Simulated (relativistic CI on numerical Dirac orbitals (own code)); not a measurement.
# No52+: sensitivity of the levels to the model

Base calculation: Dirac-Coulomb-Breit CI, orbitals from a KLI potential per configuration, model QED (radiative potential, 1s self-energy scaled to tabulated hydrogen-like ionisation energies), unscaled Slater integrals.

Configurations in the expansion (outside the closed core [Ar] 3d10): 4s²4p⁶4d¹⁰4f⁴, 4s²4p⁶4d¹⁰4f³5s, 4s²4p⁵4d¹⁰4f⁵, 4s²4p⁶4d¹⁰4f²5s², 4s4p⁶4d¹⁰4f⁵, 4s²4p⁶4d¹⁰4f²5s5p, 4s²4p⁶4d¹⁰4f³5d, 4s²4p⁶4d⁹4f³5s², 4s²4p⁶4d¹⁰4f²5p², 4s²4p⁶4d¹⁰4f³6s. Levels of other configurations are missing.

Variants: (1) valence Slater integrals scaled by 0.9; (2) Breit term removed. Shifts of the energy above 4s²4p⁶4d¹⁰4f⁴ ³H4, in cm⁻¹, for the lowest level and the first level of each name with at least 55 % of one term (blank where a level changes its place among those of its configuration and J or its character, or is not in the variant):

```tsv
Level	Base	Δ(1)	Δ(2)
4s²4p⁶4d¹⁰4f⁴ ³H4	0	0	0
4s²4p⁶4d¹⁰4f⁴ ⁵I5	173085	+3369	+7353
4s²4p⁶4d¹⁰4f⁴ ³P0	173248	-16529	-4986
4s²4p⁶4d¹⁰4f⁴ ⁵F1	218244	-1179	+3646
4s²4p⁶4d¹⁰4f⁴ ⁵D1	335898	-12019	+1623
4s²4p⁶4d¹⁰4f⁴ ⁵I6	377656	+2400	+14605
4s²4p⁶4d¹⁰4f⁴ ⁵F2	432348	-2080	+10390
4s²4p⁶4d¹⁰4f⁴ ³P1	445844	-3091	+10715
4s²4p⁶4d¹⁰4f⁴ ³M9	450061	-4893	+23278
4s²4p⁶4d¹⁰4f⁴ ³L8	454284	-4756	+21633
4s²4p⁶4d¹⁰4f⁴ ⁵D0	556287	-13375	+7461
4s²4p⁶4d¹⁰4f⁴ ³K7	558426	-14501	+17568
```

At this charge energies of transitions that change n are usually good to better than 1 %, and those within a shell (Δn = 0) to a few per cent.

Ionisation energy from the two ground configurations alone: base 2930.44 eV; Breit term removed 2931.96 eV. The NIST ASD value (theoretical) is 2860 eV. The gap of more than 2 % comes from missing correlation, or from a tabulated value that is itself an estimate.

LS names give the leading component of a level, which can be under half, so a name can repeat, a term be missing and a line seem to break the LS rules.

Time and hardware: 3 timed runs behind this needed 2.3 to 3 s of wall time each, on one thread (processor not recorded).
